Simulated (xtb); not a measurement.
C₃H₇Se, doublet, geometry from GFN2-xTB, atoms displaced at random by about 0.06 Å a coordinate; xtb with GFN2-xTB.

This input is right and runs as meant.

Here is a job for xtb.
```
$ xtb mol.xyz --gfn 2 --chrg 0 --uhf 1 --opt --json

# file mol.xyz
11

C     -0.57548263    -1.60235524     1.05205660
C      0.37602023    -0.48126541     0.77590511
C      1.70769258    -0.90636319     0.39110626
Se    -0.33976626     0.88451119    -0.55790897
H     -0.32073551    -2.32915885     1.80621326
H     -0.70350692    -2.25275790     0.08992407
H     -1.67245710    -1.22379431     1.21812211
H      0.30328766     0.12967852     1.70999152
H      2.16130678    -1.55282368     1.20694266
H      1.73329420    -1.53104605    -0.43088170
H      2.39543049    -0.15519083     0.21589617
```

It converges to -13.14084 Eh.

Edit:
```diff
-$ xtb mol.xyz --gfn 2 --chrg 0 --uhf 1 --opt --json
+$ xtb mol.xyz --gfn 2 --chrg 0 --uhf 1 --opt --gnf2 --json
```

Q: What happens when this is run?

A: An option is misspelt. The program ignores the option; the run is otherwise unchanged.

Edit:
```diff
-$ xtb mol.xyz --gfn 2 --chrg 0 --uhf 1 --opt --json
+$ xtb mol.xyz --gfn 3 --chrg 0 --uhf 1 --opt --json
```

Q: What does the program do after this edit?

A: --gfn 3 names no method. The program accepts it and gives the same energy as the correct input, -13.14084 Eh, so here the slip does no harm.

Edit:
```diff
-$ xtb mol.xyz --gfn 2 --chrg 0 --uhf 1 --opt --json
+$ xtb mol.xyz --gfn 2 --chrg 0 --uhf 1 --opt --alpb aceone --json
```

Q: What does the program do after this edit?

A: The solvent name is misspelt. The program stops before any SCF cycle: `-1- solv_model_loadInternalParam: solvent: 'aceone' is not parametrized`.
